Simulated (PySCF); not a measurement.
A series of related molecules.

All values: PBE0/pcSseg-1 (PySCF) at GFN2-xTB geometries, gas phase, one conformer each.

(1) Rank by dipole moment, highest first.
A. `[CH2:1]=[CH:2][CH2:3][C:4](=[C:5]=[O:6])[SiH2:7][CH2:8][CH3:9]` with C1–C2–C3–C4 -118°, C2–C3–C4–C5 -105°, C3–C4–Si7–C8 -81°, C4–Si7–C8–C9 176°
B. `C=C1CC(=C=O)[Si@@H]1C`
C. `[CH2:1]=[CH:2][CH2:3][C:4](=[C:5]=[S:6])[SiH2:7][CH3:8]` with C1–C2–C3–C4 -108°, C2–C3–C4–C5 -97°, C3–C4–Si7–C8 -91°

(2) Rank by the highest Hirshfeld charge on any atom, lowest value first.
A. `C=CCC(=C=S)[SiH2]C`
B. `C=CCC(=C=O)[SiH2][SiH3]`
C. `C=C1CC(=C=O)[Si@@H]1C`
D. `C(C=C)C([SiH3])=C=O`
E. `C=CCC(=C=O)[SiH2]CC`

(3) Rank by the lowest IAO charge on any atom, highest value first.
A. `C=CCC([SiH3])=C=O`
B. `C=C[SiH2]C(=C=O)[SiH2]C`
C. `C=CCC(=C=O)[SiH2]C`
D. `C=CCC(=C=O)[SiH2]CC`

Results:

(1) B (2.55 D), A (2.06 D), C (1.89 D).

(2) B (+0.252 e), D (+0.315 e), E (+0.343 e), A (+0.355 e), C (+0.387 e).

(3) A (-0.487 e), D (-0.534 e), C (-0.719 e), B (-0.771 e).

All values together:

```json
{"SMILES": "C=CCC(=C=O)[SiH2]C", "change": "parent", "formula": "C6H10OSi", "μ (D)": "2.02", "HOMO (eV)": "-6.75", "LUMO (eV)": "-0.89", "lowest IAO charge (e)": "-0.719 (C)", "highest IAO charge (e)": "+0.804 (Si)", "lowest Hirshfeld charge (e)": "-0.216 (C)", "highest Hirshfeld charge (e)": "+0.350 (Si)"}
{"SMILES": "C=CCC(=C=O)[SiH2]CC", "change": "CH2 inserted into a Si-C bond", "formula": "C7H12OSi", "μ (D)": "2.06", "HOMO (eV)": "-6.71", "LUMO (eV)": "-0.88", "lowest IAO charge (e)": "-0.534 (C)", "highest IAO charge (e)": "+0.792 (Si)", "lowest Hirshfeld charge (e)": "-0.171 (O)", "highest Hirshfeld charge (e)": "+0.343 (Si)"}
{"SMILES": "C=C1CC(=C=O)[Si@@H]1C", "change": "ring closed by a new Si-C bond", "formula": "C6H8OSi", "μ (D)": "2.55", "HOMO (eV)": "-6.57", "LUMO (eV)": "-0.82", "lowest IAO charge (e)": "-0.723 (C)", "highest IAO charge (e)": "+0.938 (Si)", "lowest Hirshfeld charge (e)": "-0.209 (C)", "highest Hirshfeld charge (e)": "+0.387 (Si)"}
{"SMILES": "C=C[SiH2]C(=C=O)[SiH2]C", "change": "C replaced by Si", "formula": "C5H10OSi2", "μ (D)": "2.15", "HOMO (eV)": "-7.19", "LUMO (eV)": "-0.70", "lowest IAO charge (e)": "-0.771 (C)", "highest IAO charge (e)": "+0.813 (Si)", "lowest Hirshfeld charge (e)": "-0.247 (C)", "highest Hirshfeld charge (e)": "+0.357 (Si)"}
{"SMILES": "C=CCC(=C=S)[SiH2]C", "change": "O replaced by S", "formula": "C6H10SSi", "μ (D)": "1.89", "HOMO (eV)": "-6.31", "LUMO (eV)": "-1.97", "lowest IAO charge (e)": "-0.716 (C)", "highest IAO charge (e)": "+0.802 (Si)", "lowest Hirshfeld charge (e)": "-0.213 (C)", "highest Hirshfeld charge (e)": "+0.355 (Si)"}
{"SMILES": "C=CCC([SiH3])=C=O", "change": "terminal C group replaced by H", "formula": "C5H8OSi", "μ (D)": "1.78", "HOMO (eV)": "-6.87", "LUMO (eV)": "-1.01", "lowest IAO charge (e)": "-0.487 (C)", "highest IAO charge (e)": "+0.647 (Si)", "lowest Hirshfeld charge (e)": "-0.166 (O)", "highest Hirshfeld charge (e)": "+0.315 (Si)"}
{"SMILES": "C=CCC(=C=O)[SiH2][SiH3]", "change": "C replaced by Si", "formula": "C5H10OSi2", "μ (D)": "1.86", "HOMO (eV)": "-6.79", "LUMO (eV)": "-1.21", "lowest IAO charge (e)": "-0.474 (C)", "highest IAO charge (e)": "+0.496 (Si)", "lowest Hirshfeld charge (e)": "-0.167 (O)", "highest Hirshfeld charge (e)": "+0.252 (Si)"}
```

Conformers: `[CH2:1]=[CH:2][CH2:3][C:4](=[C:5]=[O:6])[SiH2:7][CH3:8]` with C1–C2–C3–C4 119°, C2–C3–C4–C5 103°, C3–C4–Si7–C8 80°; `[CH2:1]=[CH:2][CH2:3][C:4](=[C:5]=[O:6])[SiH2:7][CH2:8][CH3:9]` with C1–C2–C3–C4 -118°, C2–C3–C4–C5 -105°, C3–C4–Si7–C8 -81°, C4–Si7–C8–C9 176°; `[CH2:1]=[CH:2][SiH2:3][C:4](=[C:5]=[O:6])[SiH2:7][CH3:8]` with C1–C2–Si3–C4 19°, C2–Si3–C4–C5 -105°, Si3–C4–Si7–C8 -87°; `[CH2:1]=[CH:2][CH2:3][C:4](=[C:5]=[S:6])[SiH2:7][CH3:8]` with C1–C2–C3–C4 -108°, C2–C3–C4–C5 -97°, C3–C4–Si7–C8 -91°; `[CH2:1]=[CH:2][CH2:3][C:4]([SiH3:5])=[C:6]=[O:7]` with C1–C2–C3–C4 119°, C2–C3–C4–Si5 -69°; `[CH2:1]=[CH:2][CH2:3][C:4](=[C:5]=[O:6])[SiH2:7][SiH3:8]` with C1–C2–C3–C4 -116°, C2–C3–C4–C5 -98°, C3–C4–Si7–Si8 -68°.

Task: Give the shifts from the parent, `C=CCC(=C=O)[SiH2]C`.

Result: 
```json
{"SMILES": "C=CCC(=C=O)[SiH2]CC", "change in μ (D)": "+0.04", "change in HOMO (eV)": "+0.04", "change in LUMO (eV)": "+0.01"}
{"SMILES": "C=C1CC(=C=O)[Si@@H]1C", "change in μ (D)": "+0.53", "change in HOMO (eV)": "+0.18", "change in LUMO (eV)": "+0.07"}
{"SMILES": "C=C[SiH2]C(=C=O)[SiH2]C", "change in μ (D)": "+0.13", "change in HOMO (eV)": "-0.44", "change in LUMO (eV)": "+0.19"}
{"SMILES": "C=CCC(=C=S)[SiH2]C", "change in μ (D)": "-0.13", "change in HOMO (eV)": "+0.44", "change in LUMO (eV)": "-1.08"}
{"SMILES": "C=CCC([SiH3])=C=O", "change in μ (D)": "-0.24", "change in HOMO (eV)": "-0.12", "change in LUMO (eV)": "-0.12"}
{"SMILES": "C=CCC(=C=O)[SiH2][SiH3]", "change in μ (D)": "-0.16", "change in HOMO (eV)": "-0.04", "change in LUMO (eV)": "-0.32"}
```

Cost: 7 timed runs behind this (PBE0/pcSseg-1 NMR shielding; inputs of 15 to 21 atoms) took 51 to 81 s of wall time each (median 72 s), on one thread of Arm Neoverse N1. The hosts were shared, so the times are rough.
